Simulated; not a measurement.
The gradient vanishes at this geometry of [WF5(OH)]+ (point group Cs).

```xyz
8

W     -0.2747     0.4675    -0.1310
F     -0.8850     2.1417    -0.3990
F      1.2721     0.9861     0.7161
F      0.7218     0.1340    -1.6352
F     -0.9637     0.0231     1.5106
F     -1.6797    -0.3992    -0.9144
O      0.4701    -1.5948     0.1960
H      1.3391    -1.7584     0.6568
```
Charge +1, spin multiplicity 2.

Task: A frequency calculation with PBE/def2-TZVP with def2 ECPs, unrestricted as run follows. What does it show?

Result: Minimum. Vibrational wavenumbers (cm⁻¹): 103, 103, 152, 173, 223, 229, 236, 247, 258, 320, 322, 630 (the lowest ones). No other multiplicity that converged ends lower. At this point <S²> = 0.75. Spin–orbit coupling is left out, which matters for heavy atoms.
